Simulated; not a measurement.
A set of 12 reactions (ligand exchange), with CCSD(T)/CBS values in kJ/mol:

```csv
reaction,ΔE
`F[CH](F)[AlH][SiH3]` + `CN[SiH3]` → `CN([SiH3])[SiH3]` + `F[CH](F)[AlH2]`,-49.0
`BS[SiH2]C` + `N[PH][AlH2]` → `C[SiH2]N[PH][AlH2]` + `BS`,-3.7
`B[SiH2]CF` + `N[SiH3]` → `B[SiH2]N[SiH3]` + `CF`,-77.0
`[OH][Al]([OH])[F]` + CH₃OH → `C[O][Al]([OH])[F]` + H₂O,1.4
`C[Se]B(O)O` + `FC(F)(F)[TeH]` → `OB(O)[Te]C(F)(F)F` + `C[SeH]`,5.9
`[SnH3]/[CH]=[C]1\[CH2][AlH]1` + `N=C=O` → `O=C=[N][SnH3]` + `C=[C]1[CH2][AlH]1`,-54.6
`[SiH3]C[SeH]` + `OPO` → `OP(O)[SeH]` + `C[SiH3]`,-76.7
`C=C(F)O[SiH2]C` + `O[SiH3]` → `C[SiH2]O[SiH3]` + `C=C(O)F`,-17.8
`C[O][Al]([F])[F]` + `CCO` → `CC[O][Al]([F])[F]` + CH₃OH,-1.4
`CCO[SiH](C)F` + `N[SiH](Cl)Cl` → `C[SiH](F)N[SiH](Cl)Cl` + `CCO`,36.9
`C[SiH](O)[SbH2]` + `O[SiH](O)O` → `C[SiH](O)O[SiH](O)O` + `[SbH3]`,-108.6
`[SiH3]O[SiH2]Br` + `C#CO` → `C#CO[SiH2]Br` + `O[SiH3]`,26.4
```

Isolated molecules relaxed with PBE0-D4/def2-TZVP; ΔE leaves out vibrations. CCSD(T)/CBS adds triple-zeta CCSD(T) − MP2 to the extrapolated MP2 energy (def2 sets, frozen cores). This one scheme is used for every species. DFT in def2-TZVPP. B3LYP here is the variant with VWN-RPA as its local correlation; programs differ in this. def2 core potentials past Kr. For Br, Sb, Se, Sn, Te outer-core shells are correlated without core-valence functions, which leaves a few kJ/mol of doubt a bond. Scalar relativity is left out up to krypton. Each species was taken in one conformer, which may not be the lowest. Close contacts that the SMILES don't draw, and that count in the energies: Al···F 1.99 Å in `F[CH](F)[AlH][SiH3]`; Al···F 1.96 Å in `F[CH](F)[AlH2]`.

Task: Give the mean, mean absolute and largest difference (level minus CCSD(T)/CBS, kJ/mol) for: PBE-D4, r2SCAN-D4, PBE0-D4, ωB97M-V, B2PLYP, r2SCAN, B3LYP, HF/def2-TZVPP, MP2/def2-TZVPP, SCS-MP2/def2-TZVPP, CCSD(T)/def2-TZVPP, HF/CBS(def2), MP2/CBS(def2), CCSD/CBS(def2). (An estimate is asked.)

Result: the program gave:
```
             level  mean  mean absolute  largest
            PBE-D4   4.0            7.6     21.6
         r2SCAN-D4   0.2            3.8    -17.3
           PBE0-D4   2.4            4.5     16.3
           ωB97M-V  -0.7            2.3     -7.6
            B2PLYP  -0.4            2.7     -6.2
            r2SCAN   0.6            4.1    -17.2
             B3LYP   0.8            4.5     10.2
     HF/def2-TZVPP  -3.8            9.8    -31.8
    MP2/def2-TZVPP  -0.9            2.6    -10.1
SCS-MP2/def2-TZVPP  -1.5            4.0    -10.1
CCSD(T)/def2-TZVPP  -0.1            2.0     -8.1
      HF/CBS(def2)  -4.4           10.5    -33.0
     MP2/CBS(def2)  -0.8            2.7    -10.9
    CCSD/CBS(def2)  -0.3            1.5     -4.9
```

The largest T1 diagnostic in the set is 0.018, for `N=C=O` (customary mark 0.02).

CCSD(T)/CBS is a level of theory with its own doubt, and the functionals carry their triple-zeta basis error, so these figures describe this set and don't rank the functionals.

Wall times of runs on species here (3 to 15 atoms): PBE-D4/def2-TZVPP single point (45 runs), 0.25 to 12 s each on 2 to 4 threads, plus one NVIDIA H100 GPU for 5 of the runs; PBE0-D4/def2-TZVPP single point (45 runs), 0.2 to 8 s each on 2 to 4 threads, plus one NVIDIA H100 GPU for 5 of the runs; B97M-V/def2-TZVPP single point (36 runs), 0.55 to 75 s each on 2 to 4 threads; wB97M-V/def2-TZVPP single point (45 runs), 0.55 to 23 s each on 2 to 4 threads, plus one NVIDIA H100 GPU for 5 of the runs; CCSD(T)/def2-TZVPP single point (45 runs), 0.3 s to 17 min each on 2 to 4 threads, plus one NVIDIA H100 GPU for 10 of the runs; PBE0-D4/def2-TZVP vibrational analysis (36 runs), 0.8 s to 6.1 min each on 2 to 4 threads, plus one NVIDIA H100 GPU for one of the runs. They ran on various AMD EPYC, Arm Neoverse and Intel Xeon processors (where recorded). Some hosts and some GPUs were shared, so the times are rough. The program was a development build.
